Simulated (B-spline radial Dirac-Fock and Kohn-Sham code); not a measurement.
**K emission of Rn²⁺**

System: radon as Rn²⁺ in the configuration [Xe] 4f14 5d10 6s2 6p4.

Method: a relativistic independent-particle model: LDA orbitals of the hole state, radiative multipoles to third order, Auger rates from the Coulomb interaction with a continuum orbital, Dirac-Fock energies. Computed with a radial atomic solver.

```tsv
line	multipole	energy (eV)	width (meV)	share (%)
K-L1	M1	80336.8	48.2	0.0697
Kα2	E1	81061.7	20400	29.6
Kα1	E1	83780.6	33700	48.8
K-M1	M1	93908.8	15.3	0.0221
Kβ3	E1	94234.2	3760	5.44
Kβ1	E1	94855.1	7370	10.7
Kβ5''	E2	95377.2	116	0.167
Kβ5'	E2	95505.2	137	0.198
Kβ2''	E1	97437.1	916	1.33
Kβ2'	E1	97594.4	1830	2.65
K-N4	E2	97826.9	32.1	0.0464
K-N5	E2	97856.2	38.0	0.0550
K-O2	E1	98230.3	198	0.287
K-O3	E1	–	391	0.566
K-P2	E1	98387.5	20.7	0.0299
K-P3	E1	98392.2	40.0	0.0579
```

The listed lines hold 100.0 % of the radiative rate. A dash stands for an energy that rests on an unreliable hole state. The radiative width is 69.1 eV in the length form and 70.7 eV in the velocity form; the two differ because the transition energies are not eigenvalue differences of the potential that gave the orbitals. Kα2/Kα1 is 0.605 and Kβ/Kα is 0.275.
